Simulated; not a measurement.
Species: GaCl, net charge 0, triplet state (an excited state; the ground state is a singlet). SMILES: [Cl][Ga]
Geometry from a B3LYP-D3(BJ)/def2-TZVP optimisation:
```xyz
2

Ga     0.0000     0.0000    -0.7780
Cl     0.0000     0.0000     1.4187
```
Charge 0, spin multiplicity 3.

Quantity: vertical electron affinity (to the doublet state of charge -1; a negative value means that the extra electron is unbound and the number depends on the basis; each state is the SCF solution reached for its spin), in eV. Conventions: valence correlation only, UHF/UKS for unpaired electrons, spin-orbit terms neglected. Frozen are the shells of the preceding noble gas and the d and f shells that filled before the atom's block. No relativistic terms. Only the aug- sets hold the full diffuse shells that anions need, so the other rows hang on the basis. Basis-set limits of correlation are two-point, X^-3; Hartree-Fock from the larger set. The bracket is a focal-point correction in the basis named.

```csv
level,program,vertical electron affinity (eV)
HF/def2-SVPD,unnamed code,2.16
HF/def2-QZVPPD,unnamed code,?
PBE/def2-TZVPD,unnamed code,3.49
r2SCAN/def2-TZVPD,unnamed code,?
B3LYP/def2-TZVPD,unnamed code,3.62
PBE0/def2-TZVPD,unnamed code,3.41
BHLYP/def2-TZVPD,unnamed code,3.41
CAM-B3LYP/def2-TZVPD,unnamed code,?
wB97X-V/def2-TZVPD,unnamed code,3.50
MP2/def2-SVPD,unnamed code,2.87
MP2/def2-TZVPPD,unnamed code,3.02
"MP2/CBS(def2-TZVPPD,def2-QZVPPD)",unnamed code,3.20
RI-MP2/def2-TZVPPD,unnamed code,3.02
"RI-MP2/CBS(def2-TZVPPD,def2-QZVPPD)",unnamed code,3.20
CCSD/def2-SVPD,unnamed code,?
CCSD/def2-TZVPPD,unnamed code,3.17
CCSD(T)/def2-SVPD,unnamed code,3.07
CCSD(T)/def2-TZVPPD,unnamed code,3.20
"RI-MP2/CBS(def2-TZVPPD,def2-QZVPPD)+[CCSD(T)-MP2]/def2-SVPD",unnamed code,3.40
"RI-MP2/CBS(def2-TZVPPD,def2-QZVPPD)+[CCSD(T)-MP2]/def2-TZVPPD",unnamed code,3.38
```

Some entries are withheld; supply them.


- HF/def2-QZVPPD, vertical electron affinity (eV): 2.26
- r2SCAN/def2-TZVPD, vertical electron affinity (eV): 3.42
- CAM-B3LYP/def2-TZVPD, vertical electron affinity (eV): 3.61
- CCSD/def2-SVPD, vertical electron affinity (eV): 3.05
